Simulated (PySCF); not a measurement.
The aim was a calculation of H₃BeN, singlet, at a GFN2-xTB geometry (such geometries of metal compounds can be far from the true shape) with PBE0/6-31+G*, IEF-PCM(water) in PySCF.

Input for PySCF:
```python
from pyscf import gto, scf, dft, solvent

mol = gto.Mole()
mol.atom = '''
    Be   -0.561192   -0.099375   -0.782642
    H    -1.305768   -0.213691   -1.804344
    N     0.316299    0.053418    0.438647
    H     1.049440   -0.563343    0.750398
    H     0.286999    0.800603    1.113987
'''
mol.basis = '6-31+g*'
mol.charge = 0
mol.spin = 0
mol.verbose = 3
mol.build()

mf = dft.RKS(mol)
mf.xc = 'pbe0'
mf = mf.PCM()
mf.with_solvent.method = 'IEF-PCM'
mf.with_solvent.eps = 1.78
mf.kernel()
```

Output, abridged:

```
WARN: PCM is an experimental feature. It is still in testing.
Features and APIs may be changed in the future.

converged SCF energy = -71.2239240338124
```

Question: Why isn't this the intended calculation, and what should change?

Answer: The optical dielectric constant of water was typed for the static one. The run ends without an error, but with the wrong result: -71.22392 Eh against -71.22936 Eh for the correct input (3.41 kcal/mol). Mend: 78.3553.
```diff
 mf.with_solvent.method = 'IEF-PCM'
-mf.with_solvent.eps = 1.78
+mf.with_solvent.eps = 78.3553
 mf.kernel()
```
